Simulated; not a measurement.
Excited configurations of Lr I: one electron is placed in a higher orbital outside [Rn] 5f14 7s2. The ground configuration is [Rn] 5f14 7s2 7p1. All-electron calculation, Dirac Kohn-Sham, PBEsol, spin-unpolarised, spherical densities, point nucleus; open shells are shared between the two j in proportion to 2j + 1. Program: a radial shooting solver on a logarithmic mesh with Libxc functionals. Excitation = E - E(ground); binding = E(ion) - E, where the ion is the core of charge +1; n* = 1/sqrt(2 binding) in atomic units, and the quantum defect is n - n*. Eigenvalue and <r> are those of j = l + 1/2.

outer orbital  excitation (eV)  binding (eV)     n*  quantum defect  eigenvalue (eV)  <r> (bohr)
6d                      -0.544         4.545  1.730           4.270           -1.111       3.483
7d                       2.535         1.465  3.047           3.953           -0.700       11.69
7f                       3.366         0.634  4.632           2.368           -0.360       28.96

Estimate the row for 6f.

Answer. excitation (eV) 3.089; binding (eV) 0.912; n* 3.863; quantum defect 2.137; eigenvalue (eV) -0.425; <r> (bohr) 17.15. The Delta-SCF ionisation energy is 4.000 eV (NIST Atomic Spectra Database: 4.96 eV, measured). Self-interaction in the functional shifts the binding energies and quantum defects, so they are the method's values and not measured ones. Spin polarisation and multiplet splitting are left out, so open shells lie too high by an amount that depends on their filling. Sharing an open shell by 2j + 1 raises it above the true ground level by a part of the spin-orbit splitting, which enters the differences from NIST. A negative excitation energy means that this level of theory puts the configuration below the NIST ground configuration.

Beside tabulated values, note that spin-unpolarised runs miss the spin-polarisation part of the exchange energy of open shells.

Cost: 6 timed runs behind this needed 0.24 to 0.32 s of wall time each (median 0.28 s), on one thread (processor not recorded).
